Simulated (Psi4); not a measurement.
The Psi4 input, for protonated methanol with one O–H bond (to the last hydrogen listed) stretched well beyond its equilibrium length:
```
memory 2 GB

molecule mol {
1 1
C    -0.019277    0.751129    0.000910
O    -0.019451   -0.710029    0.073094
H    -1.053935    1.084796    0.062118
H     0.899563   -1.056043    0.066199
H     0.525466    1.124354    0.866679
H     0.439888    1.112447   -0.918223
H    -0.695795   -1.206711   -0.889005
}

set {
  basis pcseg-1
  reference rks
}

energy('tpss')
print_variables()
```

**Question.** What is the computed total energy (Psi4 1.11 with TPSS/pcseg-1)?

**Answer.** -115.9718 Eh

**Question.** Estimate the number of basis functions that TPSS/pcseg-1 returns for this input.

**Answer.** 53

**Question.** Estimate the nuclear repulsion energy that TPSS/pcseg-1 returns for this input.

**Answer.** 45.1732 Eh
